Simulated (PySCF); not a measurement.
**Gas-phase XPS of B(NCMe)Cl3, computed**

B(NCMe)Cl3, C2H3BCl3N.
Structure used (PBE0-D3(BJ)/def2-SVP), in Å, numbered top down from 1:
```
atom  x, y, z in Å
B1    -0.0473   -0.0092   -2.0715
N2     0.0128   -0.0067   -0.4880
C3     0.0443   -0.0052    0.6590
C4     0.0752   -0.0062    2.1014
H5    -0.9522   -0.0637    2.4895
H6     0.5490    0.9182    2.4622
H7     0.6468   -0.8755    2.4575
Cl8    1.6953   -0.0060   -2.6090
Cl9   -0.9527    1.5170   -2.5002
Cl10  -0.9466   -1.5395   -2.4964
```

The calculation used delta-SCF UKS SCAN, pcX-2 on the ionised atom, pcseg-1 elsewhere, spin-free X2C in PySCF. Vertical ΔSCF values, vacuum level as zero.

Question: Give the core binding energies atom by atom.

Answer: 
```csv
atom(s),bonded to,level,binding energy (eV),2p1/2 (eV),above the level's lowest (eV),count
Cl8/Cl9/Cl10,B,Cl 1s,2827.78,–,0.00,3
N2,C and B,N 1s,407.82,–,0.00,1
C3,N and C,C 1s,294.34,–,+0.28,1
C4,C and 3 H,C 1s,294.06,–,0.00,1
Cl8/Cl9/Cl10,B,Cl 2p3/2,205.19,206.85,0.00,3
B1,3 Cl and N,B 1s,198.86,–,0.00,1
```

The listed C 1s values span 0.28 eV, from C4 (bonded to C and 3 H) to C3 (bonded to N and C).

Question: Which effective nuclear charge Zeff reproduces each element's mean 1s value in the hydrogen-like formula E = 13.606 eV × Zeff²?

Answer: B (Z = 5): mean 198.9 eV, Zeff = 3.82, Z − Zeff = 1.18; C (Z = 6): mean 294.2 eV, Zeff = 4.65, Z − Zeff = 1.35; N (Z = 7): mean 407.8 eV, Zeff = 5.47, Z − Zeff = 1.53; Cl (Z = 17): mean 2827.8 eV, Zeff = 14.42, Z − Zeff = 2.58. Means run over the listed sites, weighted by atom count.

The first atom of each set that the bonding makes equivalent was ionised and stands for the set. The unrestricted hole states depart most from a pure doublet (⟨S²⟩ = 0.75; over 0.85 named) for C 1s of C3 (0.88), which makes this value less certain. 2p3/2 and 2p1/2 are the ΔSCF energy of one spin-free 2p hole plus the eigenvalues of a spin–orbit and ligand-field matrix of the shell. 2p1/2 minus 2p3/2 (ligand field included): Cl 1.65 eV. Isolated species at its PBE0-D3(BJ)/def2-SVP geometry, gas phase.

Run time: the PySCF run behind this (10 atoms in its input) took 34 s on one thread of Arm Neoverse V2, with a peak memory of 0.54 GiB. The host was shared with other jobs.
